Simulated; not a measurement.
Exchange energies: the exact (Fock) value of the Kohn-Sham orbitals and density-functional approximations, as 100 (|E| - |E exact|)/|E exact|, negative where the magnitude is too small. Species: Ga3+ [Ar] 3d10; No2+ [Rn] 5f14; Sb4+ [Kr] 4d10 5s1; Tb4+ [Xe] 4f7; Be [He] 2s2. All-electron calculation, non-relativistic Kohn-Sham, LDA (Slater exchange, Perdew-Wang correlation), spin-polarised, spherical densities, point nucleus. Program: a radial shooting solver on a logarithmic mesh with Libxc functionals. Every spin shell is full or empty, so the densities are truly spherical. Functionals are evaluated on that one density, not self-consistently.

| functional | Ga3+ | No2+ | Sb4+ | Tb4+ | Be |
|---|---|---|---|---|---|
| exact (hartree) | -72.7046 | -511.399 | -162.594 | -241.301 | -2.63650 |
| LDA | -5.77 | -3.36 | -4.85 | -4.20 | -13.13 |
| PBEsol | -2.52 | -1.58 | -2.27 | -1.93 | -5.36 |
| PW91 | +0.16 | +0.08 | -0.03 | +0.11 | -0.62 |
| PW86 | +0.26 | -0.43 | -0.22 | -0.22 | +0.76 |
| OPTX | +0.93 | +2.22 | +1.26 | +1.67 | +0.04 |
| AM05 | -5.23 | -3.20 | -4.51 | -3.94 | -10.31 |
| SOGGA | -2.54 | -1.59 | -2.28 | -1.94 | -5.51 |
| G96 | +0.47 | +0.52 | +0.34 | +0.51 | -0.18 |
| revTPSS | -0.61 | -0.85 | -0.93 | -0.84 | +0.31 |
| r2SCAN | +0.09 | -0.21 | -0.11 | -0.09 | -0.23 |

Timing: 5 timed runs behind this needed 0.14 to 0.51 s of wall time each (median 0.3 s), on one thread (processor not recorded).
